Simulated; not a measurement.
Family: Si29H36 with surface Si-H replaced by Si-NH2. Isolated molecules, 0 K electronic values unless said otherwise. Each species was relaxed from one start; no search for lower structures was made at this level. All members: neutral, multiplicity 1. Level: PBE-D3(BJ)/def2-SVP.  Orbital energies are measured against the vacuum level.

```tsv
species	k (number of NH2 groups)	LUMO (eV)
Si29H36 nanodot	0	-2.43
Si29H35(NH2)1 nanodot, groups spread as far apart as possible	1	-2.38
Si29H34(NH2)2 nanodot, groups spread as far apart as possible	2	-2.35
Si29H32(NH2)4 nanodot, groups spread as far apart as possible	4	-2.25
Si29H30(NH2)6 nanodot, groups spread as far apart as possible	6	withheld
Si29H27(NH2)9 nanodot, groups spread as far apart as possible	9	-2.18
```

Q: Fit LUMO = a + b·x to the 5 complete rows by least squares, with x = k, the number of NH2 groups. Give a, b and the rms residual, and predict the withheld value.

A: Means of the 5 rows: x̄ = 3.2, ȳ = -2.318 eV. Σ(x − x̄)² = 50.8 and Σ(x − x̄)(y − ȳ) = 1.388, so b = 0.027 and a = ȳ − b·x̄ = -2.404 eV. The rms residual is 0.025 eV. At x = 6 the line gives -2.24 eV. The run for Si29H30(NH2)6 nanodot, groups spread as far apart as possible gave -2.21 eV, so the line is off by 0.03 eV, within twice the rms residual.

Codes: unnamed code.
